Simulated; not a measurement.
HClSi, SMILES `[SiH]Cl` (charge 0, multiplicity 1).

Cartesian coordinates (Å):
SMILES: [SiH]Cl
```xyz
3

Si    -0.3035     0.7677     0.0000
Cl     1.4872    -0.2849     0.0000
H     -1.1837    -0.4828     0.0000
```
Charge 0, multiplicity 1.

**Question.** Give the natural occupations of the active orbitals, the CASSCF energy and the corrected energy for frozen-core fic-MRCISD+Q@CASSCF(2e,2o)/cc-pVTZ // PBE0-D3(BJ)/def2-TZVP.

**Answer.** 
```yaml
natural_occupations: 1.91, 0.09
CASSCF energy: -749.0625 Ha
corrected_energy: -749.3702 Ha
weight_of_the_reference: 0.897
```
